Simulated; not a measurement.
Results of a calculation; reference values are marked as such.
How relativity changes the ionisation of the radium ion Ra23+ ([Kr] 4d10 4f14 5s2 5p3) to Ra24+ ([Kr] 4d10 4f14 5s2 5p2). Spin-unpolarised spherical Kohn-Sham, PBE, point nucleus unless stated (finite: rms radius 5.7211 fm), a radial shooting solver on a logarithmic mesh with Libxc functionals. A level marked "c x" has the speed of light scaled by that factor and shares open shells by 2j + 1; other Dirac levels either fill j = l - 1/2 first or share by 2j + 1.

level,E(Ra23+) (hartree),E(Ra24+) (hartree),IE (eV),HOMO,<r> HOMO (bohr)
non-rel.,-22894.2836,-22871.0015,633.54,5p,0.7699
scalar-rel.,-24767.8440,-24743.7512,655.60,5p,0.7414
"scalar-rel., finite nucleus",-24756.4792,-24732.3856,655.62,5p,0.7414
"Dirac, 2j+1 shares",-24843.4333,-24819.2086,659.19,5p3/2,0.7566
"Dirac, low j first",-24845.3027,-24821.7557,640.74,5p3/2,0.7573
"Dirac, 2j+1 shares, finite nucleus",-24831.8796,-24807.6545,659.20,5p3/2,0.7566
"Dirac, c x 1.25",-24030.6563,-24006.8096,648.90,5p3/2,0.7612
"Dirac, c x 5",-22956.7805,-22933.4661,634.42,5p3/2,0.7693

NIST Atomic Spectra Database: 660 eV (theoretical). The relativistic part of the total energy of Ra23+ is -1938 hartree (Dirac, 2j+1 shares, finite nucleus), 8.5 % of the non-relativistic value. Spin polarisation and multiplet splitting of open shells are left out at every level.

Beside tabulated values, note that relativity, absent from the non-relativistic runs, is large for the heavy elements, and spin-unpolarised runs miss the spin-polarisation part of the exchange energy of open shells, and scalar-relativistic runs lack spin-orbit coupling.

Cost: 16 timed runs behind this needed 0.14 to 0.2 s of wall time each (median 0.2 s), on one thread (processor not recorded).
